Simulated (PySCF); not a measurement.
Input for PySCF:
```python
from pyscf import gto, scf, dft

mol = gto.M(
    atom='''
C    -0.737154    0.122627    0.078956
O     0.689446   -0.101330   -0.156018
H    -1.288289   -0.589333   -0.533403
H    -0.971855    1.132604   -0.253429
H    -1.000201    0.000283    1.128716
H     0.939683   -1.018858    0.088706
H     1.228020    0.550182    0.343820
''',
    basis='6-31g*',
    charge=1,
    spin=0,
    verbose=4,
)

mf = dft.RKS(mol)
mf.xc = 'blyp'
mf.kernel()
```

### Question
What does this run give for the Mulliken (on the basis functions themselves) charges in atom order, HOMO-LUMO gap, HOMO energy, total energy?

### Answer

```json
{
  "Mulliken (on the basis functions themselves) charges in atom order": "C1 -0.29, O2 -0.51, H3 0.26, H4 0.26, H5 0.24, H6 0.52, H7 0.52",
  "HOMO-LUMO gap": "8.33 eV",
  "HOMO energy": "-15.44 eV",
  "total_energy": "-115.9633 Eh"
}
```
